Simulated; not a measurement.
All-electron atom: Po4+ in [Kr] 4d10 4f14 5s2 5p5.5 5d10 6s2 7s0.5 (fractional occupations, a model configuration).

All-electron calculation, Dirac Kohn-Sham, PW91, spin-unpolarised, spherical densities, finite nucleus; open shells are shared between the two j in proportion to 2j + 1; Fermi nuclear charge, rms radius 5.5628 fm. Program: a radial shooting solver on a logarithmic mesh with Libxc functionals.

Energy parts (eV):
part                       energy
total                  -605094.26
kinetic                 710012.83
electron-nucleus      -1532153.11
Hartree                 228131.76
exchange-correlation    -11085.73

Orbitals (lengths in bohr, moments of r in powers of bohr; r(max) is where P^2 peaks; r(90%) holds 90 % of the orbital's charge):
orbital     occ.  eigenvalue (eV)    r(max)  r(90%)
1s1/2          2        -93091.54  0.009480  0.0285
2s1/2          2        -16827.28   0.05548   0.102
2p1/2          2        -16186.13   0.04040  0.0887
2p3/2          4        -13729.32   0.04835   0.101
3s1/2          2        -4120.082    0.1561   0.248
3p1/2          2        -3827.887    0.1452   0.239
3p3/2          4        -3275.929    0.1612   0.263
3d3/2          4        -2795.218    0.1249   0.237
3d5/2          6        -2678.642    0.1293   0.243
4s1/2          2        -994.9989    0.3501   0.530
4p1/2          2        -866.9638    0.3472   0.538
4p3/2          4        -729.9755    0.3793   0.587
4d3/2          4        -521.2205    0.3696   0.607
4d5/2          6        -495.6488    0.3792   0.622
4f5/2          6        -224.1245    0.3324   0.671
5s1/2          2        -218.4078    0.7531    1.15
4f7/2          8        -218.1351    0.3368   0.680
5p1/2    1.83333        -173.0751    0.7853    1.23
5p3/2    3.66667        -145.5550    0.8598    1.35
5d3/2          4         -80.8846    0.9738    1.66
5d5/2          6         -77.2404     1.002    1.71
6s1/2          2         -57.0486     1.698    2.62
7s1/2        0.5         -24.9078     3.627    5.21

The highest occupied level is 7s1/2 at -24.908 eV. The electron density at the nucleus is 3.217e+06 e/bohr^3. Summed over all electrons, <r^2> = 43.87 bohr^2, which gives a Langevin (diamagnetic) susceptibility term of -34.7 x 10^-6 cm^3/mol.

Cost: the calculation behind this took 0.16 s on one thread (processor not recorded).
